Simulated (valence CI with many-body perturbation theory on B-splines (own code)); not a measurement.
Mt⁴⁺: electric-dipole lines

Computed by valence CI with perturbative core correlation (CI+MBPT): five valence electrons over a frozen Dirac-Fock core [Rn] 5f14, radial functions for each j: 7 s, 7 p, 8 d, 6 f, 4 g, 1 h, with the one-electron correlation potential Σ1, the two-electron term Σ2, the three-electron term Σ3, Breit, model QED; selected CI, second order for the rest (own B-spline code, finite nucleus).

No measured levels were compared; by estimate terms of the open shell hold to 2 to 4 % of their energy, and close levels can change places; different configurations can be misplaced against each other by 1,000 to 8,000 cm⁻¹. Among the levels kept, up to 2000 cm⁻¹ of a level comes from second order outside the variational space, and about a tenth of that is noise between levels of different J, which matters for small intervals.

Lines 101 to 150 of 562 in falling wavelength, among levels below 164550 cm⁻¹, chosen from the strongest by gf and those to the six lowest levels. Wavelengths and rates use the calculated energies, so an error of 2000 cm⁻¹ moves a line at 134.3 nm by 2.7 % and its rate by three times that or more. Electric multipoles are in the length gauge, E1 and E2 with the static RPA response of the core. Weak lines are less certain than strong ones. Lines between different terms over intervals too small for the method are left out, as are lines whose strength nearly cancels. Where a level lies close to another of its J and parity, the split of strength between their lines is uncertain. The highest levels of a list are the least certain.

Levels are named by their leading jj configuration (3d3/2^4 stands for four electrons in 3d with j = 3/2), which in mixed levels can hold well under half, so a name can repeat and another be missing. Letters in brackets count levels of one name in rising energy.

| λ vac (nm) | Upper | Lower | A (s⁻¹) | log gf | Branch % |
| --- | --- | --- | --- | --- | --- |
| 134.3 | (6d3/2^3 6d5/2 7p1/2) J=5/2 [a] | (6d3/2^3 6d5/2 7s) J=5/2 [a] | 2.80e+08 | -0.34 | 44.0 |
| 134.2 | (6d3/2 6d5/2^3 7p1/2) J=13/2 | (6d3/2 6d5/2^3 7s) J=13/2 | 3.03e+08 | 0.06 | 20.0 |
| 133.9 | (6d3/2^2 6d5/2^2 7p1/2) J=7/2 [e] | (6d3/2^2 6d5/2^2 7s) J=9/2 [d] | 5.23e+07 | -0.95 | 2.6 |
| 133.9 | (6d3/2^2 6d5/2^2 7p1/2) J=7/2 [a] | (6d3/2^2 6d5/2^3) J=7/2 [b] | 1.11e+08 | -0.62 | 9.3 |
| 133.8 | (6d3/2^2 6d5/2^2 7p1/2) J=9/2 [b] | (6d3/2^2 6d5/2^2 7s) J=11/2 [a] | 1.86e+08 | -0.30 | 15.0 |
| 133.6 | (6d3/2^2 6d5/2^2 7p1/2) J=7/2 [b] | (6d3/2^2 6d5/2^3) J=7/2 [c] | 6.75e+07 | -0.84 | 4.3 |
| 132.8 | (6d3/2^3 6d5/2 7p3/2) J=11/2 | (6d3/2 6d5/2^3 7s) J=13/2 | 4.00e+07 | -0.90 | 0.8 |
| 132.5 | (6d3/2^2 6d5/2^2 7p1/2) J=9/2 [c] | (6d3/2^2 6d5/2^2 7s) J=9/2 [b] | 1.02e+08 | -0.57 | 6.9 |
| 132.2 | (6d3/2^2 6d5/2^2 7p1/2) J=13/2 | (6d3/2^2 6d5/2^2 7s) J=11/2 [a] | 6.34e+07 | -0.63 | 7.0 |
| 132.1 | (6d3/2 6d5/2^2 7s 7p1/2) J=9/2 | (6d3/2^2 6d5/2 7s^2) J=9/2 | 5.24e+07 | -0.86 | 3.0 |
| 132.0 | (6d3/2 6d5/2^3 7p1/2) J=11/2 [a] | (6d3/2 6d5/2^3 7s) J=11/2 [a] | 1.87e+08 | -0.23 | 8.2 |
| 131.5 | (6d3/2 6d5/2^3 7p1/2) J=7/2 [b] | (6d3/2 6d5/2^3 7s) J=9/2 [a] | 1.27e+08 | -0.58 | 7.4 |
| 131.3 | (6d3/2 6d5/2^3 7p1/2) J=7/2 [a] | (6d3/2^2 6d5/2^2 7s) J=9/2 [e] | 4.41e+07 | -1.04 | 2.8 |
| 131.2 | (6d3/2^2 6d5/2^2 7p1/2) J=9/2 [a] | (6d3/2^2 6d5/2^3) J=7/2 [b] | 9.06e+07 | -0.63 | 8.8 |
| 130.9 | (6d3/2^2 6d5/2^2 7p1/2) J=11/2 [a] | (6d3/2^2 6d5/2^3) J=9/2 [b] | 4.67e+07 | -0.84 | 4.9 |
| 130.8 | (6d3/2^3 6d5/2 7p1/2) J=7/2 [a] | (6d3/2^3 6d5/2^2) J=7/2 [b] | 1.47e+08 | -0.52 | 22.1 |
| 130.7 | (6d3/2^3 6d5/2 7p1/2) J=9/2 | (6d3/2^3 6d5/2^2) J=7/2 [b] | 1.35e+08 | -0.46 | 23.9 |
| 130.2 | (6d3/2^3 6d5/2 7p1/2) J=3/2 [b] | (6d3/2^3 6d5/2 7s) J=5/2 [a] | 4.25e+08 | -0.36 | 35.2 |
| 130.1 | (6d3/2^3 6d5/2 7p3/2) J=5/2 [a] | (6d3/2 6d5/2^3 7s) J=7/2 [a] | 8.87e+07 | -0.87 | 2.0 |
| 129.7 | (6d3/2 6d5/2^3 7p1/2) J=9/2 [a] | (6d3/2 6d5/2^3 7s) J=9/2 [a] | 1.05e+08 | -0.58 | 7.3 |
| 129.6 | (6d3/2^2 6d5/2^2 7p1/2) J=7/2 [b] | (6d3/2^2 6d5/2^2 7s) J=9/2 [a] | 7.55e+07 | -0.82 | 4.8 |
| 129.4 | (6d3/2 6d5/2^3 7p1/2) J=7/2 [a] | (6d3/2 6d5/2^3 7s) J=7/2 [a] | 9.06e+07 | -0.74 | 5.7 |
| 129.3 | (6d3/2 6d5/2^3 7p1/2) J=13/2 | (6d3/2 6d5/2^3 7s) J=11/2 [a] | 5.12e+07 | -0.75 | 3.4 |
| 128.9 | (6d3/2^2 6d5/2^2 7p1/2) J=3/2 [d] | (6d3/2^2 6d5/2^2 7s) J=5/2 [c] | 1.07e+08 | -0.97 | 4.7 |
| 128.5 | (6d3/2^3 6d5/2 7p1/2) J=3/2 [a] | (6d3/2^3 6d5/2^2) J=3/2 [a] | 1.84e+08 | -0.74 | 26.0 |
| 128.5 | (6d3/2 6d5/2^3 7p1/2) J=9/2 [b] | (6d3/2 6d5/2^3 7s) J=11/2 [a] | 2.28e+08 | -0.25 | 9.4 |
| 128.1 | (6d3/2 6d5/2^3 7p1/2) J=7/2 [c] | (6d3/2^2 6d5/2^2 7s) J=7/2 [e] | 6.11e+07 | -0.92 | 2.1 |
| 127.6 | (6d3/2^3 6d5/2 7p1/2) J=7/2 [b] | (6d3/2^3 6d5/2 7s) J=7/2 [a] | 1.17e+08 | -0.64 | 6.1 |
| 127.5 | (6d3/2^2 6d5/2^2 7p1/2) J=11/2 [b] | (6d3/2^2 6d5/2^2 7s) J=13/2 | 4.47e+08 | 0.12 | 17.4 |
| 127.5 | (6d3/2^2 6d5/2^2 7p1/2) J=7/2 [a] | (6d3/2^2 6d5/2^3) J=9/2 [a] | 1.35e+08 | -0.58 | 11.3 |
| 127.3 | (6d3/2^2 6d5/2^2 7p1/2) J=11/2 [a] | (6d3/2^2 6d5/2^2 7s) J=9/2 [a] | 8.44e+07 | -0.61 | 8.8 |
| 127.2 | (6d3/2^2 6d5/2^2 7p1/2) J=9/2 [c] | (6d3/2^2 6d5/2^2 7s) J=11/2 [a] | 1.54e+08 | -0.43 | 10.4 |
| 126.5 | (6d3/2 6d5/2^3 7p1/2) J=11/2 [b] | (6d3/2 6d5/2^3 7s) J=13/2 | 1.91e+08 | -0.26 | 8.6 |
| 126.5 | (6d3/2^3 6d5/2 7p1/2) J=5/2 [b] | (6d3/2^3 6d5/2 7s) J=7/2 [a] | 2.91e+08 | -0.38 | 14.1 |
| 126.4 | (6d3/2^2 6d5/2^2 7p1/2) J=7/2 [f] | (6d3/2^2 6d5/2^2 7s) J=9/2 [d] | 1.17e+08 | -0.65 | 6.4 |
| 126.4 | (6d3/2^2 6d5/2^2 7p1/2) J=1/2 [a] | (6d3/2^2 6d5/2^3) J=1/2 [b] | 2.21e+08 | -0.98 | 18.8 |
| 126.0 | (6d3/2^3 6d5/2 7p1/2) J=7/2 [b] | (6d3/2^3 6d5/2 7s) J=9/2 | 3.33e+08 | -0.20 | 17.3 |
| 125.8 | (6d3/2^2 6d5/2^2 7p1/2) J=9/2 [e] | (6d3/2 6d5/2^3 7s) J=9/2 [a] | 4.35e+07 | -0.99 | 2.7 |
| 125.4 | (6d3/2^2 6d5/2^2 7p1/2) J=7/2 [e] | (6d3/2^2 6d5/2^2 7s) J=9/2 [b] | 2.83e+08 | -0.27 | 14.1 |
| 125.1 | (6d3/2^3 6d5/2 7p1/2) J=5/2 [a] | (6d3/2^3 6d5/2 7s) J=3/2 [a] | 1.01e+08 | -0.85 | 15.8 |
| 125.1 | (6d3/2^2 6d5/2^2 7p1/2) J=9/2 [a] | (6d3/2^2 6d5/2^3) J=9/2 [a] | 5.39e+07 | -0.90 | 5.3 |
| 124.8 | (6d3/2^2 6d5/2^2 7p1/2) J=9/2 [d] | (6d3/2^2 6d5/2^2 7s) J=9/2 [c] | 5.19e+07 | -0.92 | 3.8 |
| 124.8 | (6d3/2^2 6d5/2^2 7p1/2) J=5/2 [c] | (6d3/2^2 6d5/2^3) J=7/2 [c] | 8.10e+07 | -0.95 | 4.6 |
| 124.2 | (6d3/2^3 6d5/2 7p3/2) J=9/2 [a] | (6d3/2 6d5/2^3 7s) J=11/2 [a] | 4.46e+07 | -0.99 | 0.8 |
| 124.0 | (6d3/2^2 6d5/2 7s 7p1/2) J=7/2 [b] | (6d3/2 6d5/2^3 7s) J=7/2 [a] | 6.52e+07 | -0.92 | 4.1 |
| 123.8 | (6d3/2^2 6d5/2^2 7p1/2) J=7/2 [b] | (6d3/2^2 6d5/2^3) J=5/2 [c] | 5.51e+07 | -0.99 | 3.5 |
| 123.3 | (6d3/2^3 6d5/2 7p1/2) J=7/2 [a] | (6d3/2^3 6d5/2^2) J=5/2 [b] | 5.60e+07 | -0.99 | 8.4 |
| 123.0 | (6d3/2^3 6d5/2 7p1/2) J=5/2 [a] | (6d3/2^3 6d5/2^2) J=7/2 [a] | 1.13e+07 | -1.81 | 1.8 |
| 122.5 | (6d3/2^2 6d5/2 7s 7p1/2) J=9/2 [a] | (6d3/2^2 6d5/2^2 7s) J=9/2 [b] | 4.52e+07 | -0.99 | 6.4 |
| 122.4 | (6d3/2^2 6d5/2^2 7p1/2) J=5/2 [b] | (6d3/2^2 6d5/2^3) J=7/2 [b] | 9.27e+07 | -0.90 | 4.4 |

How does gf follow from A for the line at 129.6 nm?

gf = 1.4992 × (2J+1)_upper × A / σ², with σ = 77146 cm⁻¹ and 2J+1 = 8: gf = 0.152.

Run time: the calculation behind this took 15 min on one thread of Arm Neoverse V1. The host was shared with other jobs.
